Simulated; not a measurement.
Start from `C#CC[SeH]` and change one atom or group to get `C#CCCC`.

PBE0-D4/def2-TZVP geometries, multiplicity 1. Each molecule was computed in one conformer, which needn't be the lowest.

Scalar relativity is left out up to krypton. Spin–orbit coupling is left out; it splits and shifts lone-pair levels of the heavy atoms by tenths of an eV.

| property | `C#CC[SeH]` |
| --- | --- |
| HOMO energy (ωB97M-V/def2-TZVPP) / eV | -8.95 |
| size of the dipole moment (B3LYP/def2-TZVPP) / D | 1.26 |
| LUMO energy (B3LYP/def2-TZVPP) / eV | -0.60 |
| zero-point energy (PBE0-D4/def2-TZVP) / kJ/mol | 143.1 |
| ideal-gas entropy at 298 K and 1 bar (rigid rotor, harmonic PBE0-D4/def2-TZVP) / J/(mol·K) | 314 |
| HOMO–LUMO gap (PBE/def2-TZVPP) / eV | 4.26 |

(1) Give the same properties after the change, and the shifts. (An estimate is asked.)

## Answers

(1) Computed: 
```tsv
property	`C#CCCC`	shift
HOMO energy (ωB97M-V/def2-TZVPP) / eV	-9.93	-0.98
size of the dipole moment (B3LYP/def2-TZVPP) / D	0.89	-0.37
LUMO energy (B3LYP/def2-TZVPP) / eV	0.68	1.28
zero-point energy (PBE0-D4/def2-TZVP) / kJ/mol	297.5	154.4
ideal-gas entropy at 298 K and 1 bar (rigid rotor, harmonic PBE0-D4/def2-TZVP) / J/(mol·K)	320	6
HOMO–LUMO gap (PBE/def2-TZVPP) / eV	6.51	2.25
```

With PBE0 the HOMO falls by 0.92 eV and the LUMO rises by 1.34 eV, so the gap widens by about 2.26 eV. PBE moves the HOMO by -0.87 eV and ωB97M-V by -0.98 eV. The zero-point energy changes by 154.4 kJ/mol with +15 modes. Dipoles are sizes alone; their direction can turn.

B3LYP here is the variant with VWN-RPA as its local correlation; programs differ in this.

Positive LUMOs are unbound, so they and the gaps depend on the basis.

Wall-clock times of runs on species here (8 to 13 atoms): PBE0-D4/def2-TZVPP single point (2 runs), 2.7 to 3.7 s each; B97M-V/def2-TZVPP single point (2 runs), 9 to 13 s each; wB97M-V/def2-TZVPP single point (2 runs), 11 to 14 s each; PBE0-D4/def2-TZVP relaxation (2 runs), 19 to 28 s each; PBE0-D4/def2-TZVP vibrational analysis (2 runs), 2.4 to 2.6 min each. They ran on 2 to 4 threads of Arm Neoverse V1. The hosts were shared, and the program was a development build.
